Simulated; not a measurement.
Polarisability of the zinc ion Zn5+, [Ar] 3d7, at imaginary frequency. All-electron calculation, scalar-relativistic Kohn-Sham, LB94 model potential, spin-polarised, spherical densities, finite nucleus; open shells are filled with parallel spins first; Fermi nuclear charge, rms radius 3.9283 fm. Program: a radial shooting solver on a logarithmic mesh with Libxc functionals. Response by self-consistent Sternheimer equations with the Hartree and adiabatic LDA kernel, the relativistic mass of each level held fixed and spin-orbit coupling left out.

w (hartree)  alpha1(iw) (bohr^3)
0.00266                   0.6604
0.0143                    0.6604
0.0360                    0.6603
0.0697                    0.6600
0.118                     0.6593
0.186                     0.6576
0.280                     0.6540
0.413                     0.6467
0.605                     0.6322
0.892                     0.6037
1.35                      0.5503
2.12                      0.4580
3.59                      0.3198
6.94                      0.1596
17.5                     0.04166

Static values: alpha1 = 0.6604 bohr^3 (0.09787 angstrom^3; uncoupled 0.8078). C6 = 1.153, triple-dipole C9 = 0.5355 atomic units. One-pole (London) frequency 4 C6 / (3 alpha1^2) = 3.524 hartree, against 4.017 for minus the highest occupied eigenvalue.

Run time: the run behind this took 0.83 s of wall time on one thread (processor not recorded).
